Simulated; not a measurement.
`C=[CH][Zn][CH3]` + `FC(F)(F)[SeH]` → `[CH3][Zn][Se]C(F)(F)F` + ethylene  (ligand exchange at a Zn–C bond)

Isolated molecules relaxed with PBE0-D4/def2-TZVP; ΔE leaves out vibrations. CCSD(T)/CBS adds triple-zeta CCSD(T) − MP2 to the extrapolated MP2 energy (def2 sets, frozen cores). This one scheme is used for every species. DFT in def2-TZVPP. For Se outer-core shells are correlated without core-valence functions, which leaves a few kJ/mol of doubt a bond. Scalar relativity is left out up to krypton. Each species was taken in one conformer, which may not be the lowest.

Task: Is it downhill or uphill in electronic energy at CCSD(T)/CBS, and by how much? (Best estimate.)

Result: The calculation gave: Downhill: ΔE = -33.8 kcal/mol.

Task: What do these levels give: BLYP, r2SCAN, r2SCANh, r2SCAN0, CCSD(T)/def2-SVP, HF/def2-QZVPP? (Best estimate.)

Result: Computed: BLYP -30.4, r2SCAN -32.3, r2SCANh -32.9, r2SCAN0 -33.7, CCSD(T)/def2-SVP -32.6, HF/def2-QZVPP -37.3 kcal/mol.

Largest T1 diagnostic among the species: 0.014.

At CCSD(T), def2-SVP lies +1.2 kcal/mol from the extrapolated value and def2-TZVPP +2.6 kcal/mol. Leaving LDA and LC-ωPBE aside and taking each functional with its dispersion term where it has one, the values, not all of them listed here, spread over 4.6 kcal/mol, from BHLYP-D4 to revPBE-D4. LDA lies +0.8 kcal/mol from PBE without D4.

Wall times of runs on species here (6 to 10 atoms): revPBE-D4/def2-TZVPP single point (4 runs), 0.45 to 6 s each on 2 to 4 threads; PBE0-D4/def2-TZVP vibrational analysis (4 runs), 12 s to 3.2 min each on 2 to 4 threads, plus one NVIDIA H100 GPU for one of the runs. They ran on AMD EPYC 7R13 or Arm Neoverse V2 (where recorded). Some hosts and some GPUs were shared, so the times are rough. The program was a development build.
